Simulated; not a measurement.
**Nudged elastic band run: Cl$_{2}$GeH$_{5}$OP**

Input:

```yaml
crystal:
  periodic: [false, false, false]
  atoms:
    - { symbol: Ge, position_ang: [-0.256723, 0.448175, -0.197963] }
    - { symbol: O, position_ang: [-0.664444, -0.160291, 1.414502] }
    - { symbol: H, position_ang: [-0.124292, -0.948329, 1.638307] }
    - { symbol: Cl, position_ang: [1.852076, 0.964962, -0.293437] }
    - { symbol: H, position_ang: [-1.140711, 1.674722, -0.475733] }
    - { symbol: Cl, position_ang: [-0.577445, -1.099805, -1.69] }
    - { symbol: P, position_ang: [1.726095, -3.00055, 1.469248] }
    - { symbol: H, position_ang: [0.734893, -2.674225, 2.467964] }
    - { symbol: H, position_ang: [0.786657, -2.872622, 0.383758] }
    - { symbol: H, position_ang: [2.161795, -1.632939, 1.340352] }
basis:
  gaussian: { orbitals: def2-SVP }
hamiltonian:
  xc: pbe
  dispersion: d4
neb:
  order_check: false
  images: 7
  f_tol: 0.05
  max_iterations: 60
  final_atoms:
    - { symbol: Ge, position_ang: [0.68644514, -0.21930413, -0.17243475] }
    - { symbol: O, position_ang: [-0.72794396, -0.48229265, 2.21207666] }
    - { symbol: H, position_ang: [-1.42422104, -0.92101847, 1.6798897] }
    - { symbol: Cl, position_ang: [1.77450741, 0.0670315, -2.05801739] }
    - { symbol: H, position_ang: [0.4379123, 1.20095581, 0.37213373] }
    - { symbol: Cl, position_ang: [-1.26160593, -1.07633205, -0.77835477] }
    - { symbol: P, position_ang: [1.8814527, -1.76291874, 1.10844452] }
    - { symbol: H, position_ang: [0.89549846, -2.77743384, 0.83517272] }
    - { symbol: H, position_ang: [2.69963258, -2.17094244, -0.00602886] }
    - { symbol: H, position_ang: [-0.46377666, -1.15864697, 2.86411643] }
  initial_path:
    images:
      - { positions_ang: [[-0.256723, 0.448175, -0.197963], [-0.664444, -0.160291, 1.414502], [-0.124292, -0.948329, 1.638307], [1.852076, 0.964962, -0.293437], [-1.140711, 1.674722, -0.475733], [-0.577445, -1.099805, -1.69], [1.726095, -3.00055, 1.469248], [0.734893, -2.674225, 2.467964], [0.786657, -2.872622, 0.383758], [2.161795, -1.632939, 1.340352]] }
      - { positions_ang: [[-0.18021732, 0.3386487, -0.15316376], [-0.51396501, -0.11952316, 1.58544398], [-0.34157785, -0.7770619, 1.82516843], [1.93369362, 0.71739653, -0.38176529], [-1.01295684, 1.57845389, -0.49858706], [-0.68011135, -1.2697651, -1.47251561], [1.621922, -2.76380309, 1.31499229], [0.67608734, -2.80772736, 2.02257564], [1.21924226, -2.70806836, 0.31848137], [1.77578414, -1.48945214, 1.496368]] }
      - { positions_ang: [[-0.10371164, 0.22912239, -0.10836453], [-0.36348602, -0.07875533, 1.75638597], [-0.55886369, -0.60579479, 2.01202987], [2.01531124, 0.46983106, -0.47009357], [-0.88520268, 1.48218578, -0.52144113], [-0.7827777, -1.4397252, -1.25503122], [1.51774901, -2.52705619, 1.16073659], [0.61728169, -2.94122972, 1.57718728], [1.65182752, -2.54351471, 0.25320473], [1.38977328, -1.34596528, 1.65238401]] }
      - { positions_ang: [[-0.02720596, 0.11959609, -0.06356529], [-0.21300703, -0.03798749, 1.92732795], [-0.77614954, -0.43452769, 2.1988913], [2.09692885, 0.22226558, -0.55842186], [-0.75744852, 1.38591766, -0.54429519], [-0.88544405, -1.6096853, -1.03754683], [1.41357601, -2.29030928, 1.00648088], [0.55847603, -3.07473207, 1.13179892], [2.08441278, -2.37896107, 0.1879281], [1.00376242, -1.20247842, 1.80840001]] }
      - { positions_ang: [[0.04929972, 0.01006978, -0.01876606], [-0.06252804, 0.00278034, 2.09826994], [-0.99343538, -0.26326059, 2.38575273], [2.17854647, -0.02529989, -0.64675015], [-0.62969436, 1.28964955, -0.56714925], [-0.9881104, -1.7796454, -0.82006244], [1.30940301, -2.05356238, 0.85222518], [0.49967037, -3.20823443, 0.68641057], [2.51699804, -2.21440742, 0.12265146], [0.61775156, -1.05899156, 1.96441601]] }
      - { positions_ang: [[0.20858608, -0.0472737, -0.05718323], [-0.22888202, -0.11848791, 2.12672162], [-1.1011318, -0.42770006, 2.20928698], [2.07753671, -0.00221704, -0.99956696], [-0.3627927, 1.26747611, -0.33232851], [-1.05648428, -1.60381707, -0.80963552], [1.45241543, -1.98090147, 0.91628002], [0.59862739, -3.10053429, 0.7236011], [2.56265668, -2.20354118, 0.09048138], [0.3473695, -1.08390541, 2.18934112]] }
      - { positions_ang: [[0.36787243, -0.10461717, -0.09560041], [-0.395236, -0.23975616, 2.1551733], [-1.20882821, -0.59213953, 2.03282122], [1.97652694, 0.02086581, -1.35238377], [-0.09589103, 1.24530268, -0.09750776], [-1.12485816, -1.42798873, -0.7992086], [1.59542786, -1.90824056, 0.98033485], [0.69758442, -2.99283414, 0.76079164], [2.60831531, -2.19267493, 0.0583113], [0.07698745, -1.10881927, 2.41426622]] }
      - { positions_ang: [[0.52715878, -0.16196065, -0.13401758], [-0.56158998, -0.36102441, 2.18362498], [-1.31652462, -0.756579, 1.85635546], [1.87551718, 0.04394865, -1.70520058], [0.17101063, 1.22312924, 0.13731299], [-1.19323204, -1.25216039, -0.78878169], [1.73844028, -1.83557965, 1.04438969], [0.79654144, -2.88513399, 0.79798218], [2.65397395, -2.18180869, 0.02614122], [-0.19339461, -1.13373312, 2.63919133]] }
      - { positions_ang: [[0.68644514, -0.21930413, -0.17243475], [-0.72794396, -0.48229265, 2.21207666], [-1.42422104, -0.92101847, 1.6798897], [1.77450741, 0.0670315, -2.05801739], [0.4379123, 1.20095581, 0.37213373], [-1.26160593, -1.07633205, -0.77835477], [1.8814527, -1.76291874, 1.10844452], [0.89549846, -2.77743384, 0.83517272], [2.69963258, -2.17094244, -0.00602886], [-0.46377666, -1.15864697, 2.86411643]] }
```

Run as:

```bash
$ dft run input.yaml --threads 4 --pin off --max-ram 5120MiB --backend cpu --events-out ev --progress --plain --runs-dir out
```

Output, in part (warnings, iteration lines, the closing report on the highest movable image, with atoms numbered from 0):

```
NEB end point (image 0): max|allowed force component| = 1.004e-2 eV/Å (the criterion of neb.relax_end_points is 1.000e-2)
NEB end point (image 8): max|allowed force component| = 2.102e-2 eV/Å (the criterion of neb.relax_end_points is 1.000e-2)
NEB iter   1: max|band force component| = 6.418e1 eV/Å  barrier→ = 18.9963 eV  barrier← = 19.0432 eV  Δτ_max = 0.2000 Å  (262 SCF iters)
NEB iter   2: max|band force component| = 1.109e1 eV/Å  barrier→ = 2.7976 eV  barrier← = 2.8445 eV  Δτ_max = 0.2000 Å  (227 SCF iters)
NEB iter   3: max|band force component| = 5.904e0 eV/Å  barrier→ = 1.9259 eV  barrier← = 1.9727 eV  Δτ_max = 0.2000 Å  (217 SCF iters)
NEB iter   4: max|band force component| = 1.938e0 eV/Å  barrier→ = 2.0399 eV  barrier← = 2.0868 eV  Δτ_max = 0.1989 Å  (210 SCF iters)
NEB iter   5: max|band force component| = 9.698e-1 eV/Å  barrier→ = 1.9029 eV  barrier← = 1.9497 eV  Δτ_max = 0.1980 Å  (202 SCF iters)
NEB iter   6: max|band force component| = 1.466e0 eV/Å  barrier→ = 1.8082 eV  barrier← = 1.8551 eV  Δτ_max = 0.0995 Å  (196 SCF iters)
NEB iter   7: max|band force component| = 8.261e-1 eV/Å  barrier→ = 1.7578 eV  barrier← = 1.8047 eV  Δτ_max = 0.1010 Å  (193 SCF iters)
NEB iter   8: max|band force component| = 6.016e-1 eV/Å  barrier→ = 1.7122 eV  barrier← = 1.7591 eV  Δτ_max = 0.1010 Å  (190 SCF iters)
NEB iter   9: max|band force component| = 5.282e-1 eV/Å  barrier→ = 1.6454 eV  barrier← = 1.6922 eV  CI = image 4  Δτ_max = 0.1011 Å  (199 SCF iters)
NEB iter  10: max|band force component| = 2.842e-1 eV/Å  barrier→ = 1.7359 eV  barrier← = 1.7828 eV  CI = image 4  Δτ_max = 0.1009 Å  (199 SCF iters)
NEB iter  11: max|band force component| = 2.034e-1 eV/Å  barrier→ = 1.7230 eV  barrier← = 1.7698 eV  CI = image 4  Δτ_max = 0.1008 Å  (192 SCF iters)
NEB iter  12: max|band force component| = 3.081e-1 eV/Å  barrier→ = 1.7047 eV  barrier← = 1.7515 eV  CI = image 4  Δτ_max = 0.1007 Å  (189 SCF iters)
NEB iter  13: max|band force component| = 2.682e-1 eV/Å  barrier→ = 1.6889 eV  barrier← = 1.7358 eV  CI = image 4  Δτ_max = 0.2000 Å  (189 SCF iters)
NEB iter  14: max|band force component| = 3.441e-1 eV/Å  barrier→ = 1.6715 eV  barrier← = 1.7184 eV  CI = image 4  Δτ_max = 0.1003 Å  (195 SCF iters)
NEB iter  15: max|band force component| = 1.434e-1 eV/Å  barrier→ = 1.6623 eV  barrier← = 1.7092 eV  CI = image 4  Δτ_max = 0.1360 Å  (188 SCF iters)
NEB iter  16: max|band force component| = 1.510e-1 eV/Å  barrier→ = 1.6568 eV  barrier← = 1.7037 eV  CI = image 4  Δτ_max = 0.0638 Å  (191 SCF iters)
NEB iter  17: max|band force component| = 1.283e-1 eV/Å  barrier→ = 1.6524 eV  barrier← = 1.6993 eV  CI = image 4  Δτ_max = 0.0683 Å  (184 SCF iters)
NEB iter  18: max|band force component| = 1.347e-1 eV/Å  barrier→ = 1.6497 eV  barrier← = 1.6965 eV  CI = image 4  Δτ_max = 0.0343 Å  (186 SCF iters)
NEB iter  19: max|band force component| = 1.046e-1 eV/Å  barrier→ = 1.6477 eV  barrier← = 1.6945 eV  CI = image 4  Δτ_max = 0.0342 Å  (187 SCF iters)
NEB iter  20: max|band force component| = 7.410e-2 eV/Å  barrier→ = 1.6462 eV  barrier← = 1.6930 eV  CI = image 4  Δτ_max = 0.0342 Å  (187 SCF iters)
NEB iter  21: max|band force component| = 5.420e-2 eV/Å  barrier→ = 1.6449 eV  barrier← = 1.6917 eV  CI = image 4  Δτ_max = 0.0342 Å  (186 SCF iters)
NEB iter  22: max|band force component| = 9.160e-2 eV/Å  barrier→ = 1.6440 eV  barrier← = 1.6908 eV  CI = image 4  Δτ_max = 0.0171 Å  (181 SCF iters)
NEB iter  23: max|band force component| = 9.717e-2 eV/Å  barrier→ = 1.6434 eV  barrier← = 1.6902 eV  CI = image 4  Δτ_max = 0.0085 Å  (184 SCF iters)
NEB iter  24: max|band force component| = 9.425e-2 eV/Å  barrier→ = 1.6432 eV  barrier← = 1.6900 eV  CI = image 4  Δτ_max = 0.0085 Å  (175 SCF iters)
NEB iter  25: max|band force component| = 8.541e-2 eV/Å  barrier→ = 1.6430 eV  barrier← = 1.6898 eV  CI = image 4  Δτ_max = 0.0085 Å  (176 SCF iters)
NEB iter  26: max|band force component| = 6.690e-2 eV/Å  barrier→ = 1.6428 eV  barrier← = 1.6896 eV  CI = image 4  Δτ_max = 0.0085 Å  (177 SCF iters)
NEB iter  27: max|band force component| = 4.794e-2 eV/Å  barrier→ = 1.6427 eV  barrier← = 1.6895 eV  CI = image 4  Δτ_max = 0.0000 Å  (378 SCF iters)
Total energy: -92937.00231639 eV, -3415.3718401646 hartree
Atom 0 at     0.120575    -0.237369    -0.024669 Å, force    -0.004741     0.000042    -0.004049 eV/Å
Atom 1 at     0.008251    -0.096140     1.933660 Å, force    -0.009757    -0.020898     0.005360 eV/Å
Atom 2 at    -0.833160     0.206238     2.346700 Å, force     0.001629     0.010292    -0.001328 eV/Å
Atom 3 at     2.001906     0.156759    -1.097093 Å, force     0.001828    -0.002508    -0.001964 eV/Å
Atom 4 at    -0.606292     1.117044    -0.247733 Å, force     0.001163     0.002390     0.001711 eV/Å
Atom 5 at    -1.305717    -1.607643    -0.990594 Å, force     0.006532     0.000538     0.005630 eV/Å
Atom 6 at     1.365730    -2.531455     1.324299 Å, force    -0.002063     0.001631    -0.000285 eV/Å
Atom 7 at     0.761873    -3.083587     0.153581 Å, force    -0.000792    -0.000556    -0.001975 eV/Å
Atom 8 at     2.526013    -1.983587     0.694836 Å, force     0.000442     0.001487     0.000024 eV/Å
Atom 9 at     0.458723    -1.241162     1.964011 Å, force     0.005760     0.007583    -0.003123 eV/Å
Dipole moment:    -0.328012     0.256612     0.425581 e Å
```

The run converged. The profile has 2 maxima (images 1, 4) with wells between them (image 2): this band takes more than one step, which may be the mechanism or a detour left from its start path. Neighbouring images differ by up to 1.5 eV, so the band resolves the path poorly. A vibrational analysis at the climbing image gives one clearly imaginary mode, 1008i cm⁻¹: a first-order saddle point. The orbitals stay closed-shell, which can raise the energy where a bond breaks towards radicals; this wasn't checked here.

Final band (atoms are numbered from 1 in the order of the input):

| image | path coordinate (Å) | energy (kJ/mol) | Ge1–O2 (Å) | P7–H10 (Å) | Ge1–P7 (Å) |
| --- | --- | --- | --- | --- | --- |
| 0 | 0.00 | 0.0 | 1.77 | 1.44 | 4.31 |
| 1 | 1.74 | 1.8 | 1.77 | 1.44 | 4.30 |
| 2 | 3.47 | 0.0 | 1.77 | 1.44 | 4.32 |
| 3 | 5.21 | 10.8 | 1.78 | 1.44 | 4.16 |
| 4 | 6.94 | 158.5 | 1.97 | 1.70 | 2.94 |
| 5 | 8.19 | 38.5 | 2.69 | 2.25 | 2.39 |
| 6 | 9.44 | 15.1 | 3.17 | 2.55 | 2.35 |
| 7 | 10.69 | 2.9 | 2.93 | 2.68 | 2.34 |
| 8 | 11.94 | -4.5 | 2.78 | 2.99 | 2.33 |

The run took 4.5 min on 4 threads of Arm Neoverse V1 (shared host), peak memory 0.21 GiB.
